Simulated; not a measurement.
`BC([SiH3])OC` + `B[SiH2]N` → `B[SiH2]N[SiH3]` + `BCOC`  (ligand exchange at the Si–C bond)

Computed with an electronic-structure code on PBE0-D4/def2-TZVP structures; ΔE is electronic, products minus reactants. CBS: MP2 limit from def2 TZ/QZ plus the TZ coupled-cluster correction, frozen cores. DFT in def2-TZVPP. B3LYP here is the variant with VWN-RPA as its local correlation; programs differ in this. One conformer a species, not always the lowest.

| level | ΔE (kJ/mol) | difference from CCSD(T)/CBS |
| --- | --- | --- |
| PBE-D4 | -36.7 | 22.6 |
| r2SCAN-D4 | -49.0 | 10.3 |
| PBE0-D4 | -47.9 | 11.4 |
| B3LYP-D4 | -59.2 | 0.1 |
| ωB97X-V | -61.1 | -1.8 |
| ωB97M-V | -56.1 | 3.2 |
| r2SCAN | -49.6 | 9.7 |
| HF/def2-QZVPP | -98.9 | -39.6 |
| HF/CBS(def2) | -99.0 | -39.7 |
| MP2/CBS(def2) | -60.6 | -1.3 |
| CCSD(T)/CBS | -59.3 | 0 |

Largest T1 diagnostic among the species: 0.013.

In def2-TZVPP, CCSD(T) changes the Hartree–Fock value by +37.7 kJ/mol (the triples alone add +6.6 kJ/mol) and MP2 changes it by +36.5 kJ/mol. The D4 term adds +4.1 kJ/mol with B3LYP and +2.1 kJ/mol with PBE0; it sums over pairs of atoms, weighted by their polarisabilities, and B3LYP, whose exchange is more repulsive, gets the larger term.

CCSD(T)/CBS has its own doubt, a few kJ/mol and more with outer-core shells, so smaller differences from it don't rank the levels.

Wall times of runs on species here (9 to 14 atoms): PBE-D4/def2-TZVPP single point (4 runs), 2.2 to 3.4 s each; B3LYP-D4/def2-TZVPP single point (4 runs), 3.2 to 6.5 s each; MP2/def2-QZVPP single point (4 runs), 15 to 35 s each; PBE0-D4/def2-TZVP vibrational analysis (3 runs), 73 s to 2.5 min each. They ran on 2 to 4 threads of Arm Neoverse V1 (where recorded). Some hosts were shared with other jobs. The program was a development build.
